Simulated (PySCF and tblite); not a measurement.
C₆H₁₁Br, numbered as in [Br:1][CH:2]1[CH2:3][CH2:4][CH2:5][CH2:6][CH2:7]1. Level: PBE0-D3(BJ)/def2-TZVP//PBE0-D3(BJ)/def2-SVP, thermal terms from GFN2-xTB, symmetry numbers and mirror pairs counted. Conformers within 4 kcal/mol (GFN2-xTB free energy) were kept, 5 at most. GIAO shieldings: PBE0/pcSseg-1. Couplings: B3LYP/pcSseg-1 with pcJ-1 on H (gas phase; spin-dipole term only for pairs with B, N, F, Si or P). Shifts are against TMS (¹H), TMS (¹³C) at the same level. Programs: PySCF with density fitting and tblite.

The 6-ring runs over atoms 2–3–4–5–6–7.

Two conformers hold nearly all the population. I: 6-ring chair (Br1 axial); δ(H2) = 4.38 ppm. II: 6-ring chair (all substituents equatorial); δ(H2) = 3.56 ppm. The average over the ensemble at 298.15 K is 3.82 ppm.

Question: What populations and free-energy difference follow from a two-state model?

Answer: p(I) = (3.82 − 3.56)/(4.38 − 3.56) = 0.32, so K = p(II)/p(I) = 2.15 and G(II) − G(I) = −RT ln K = -0.45 kcal/mol. The weights computed directly are 31.7 % and 68.3 %.

Spin–orbit effects of the heavy atoms on shieldings are missing.

Timing: the calculation behind this (18 atoms in its input) took 4.2 min of wall time on one thread of Arm Neoverse V1. The host was shared with other jobs, which can slow a run.
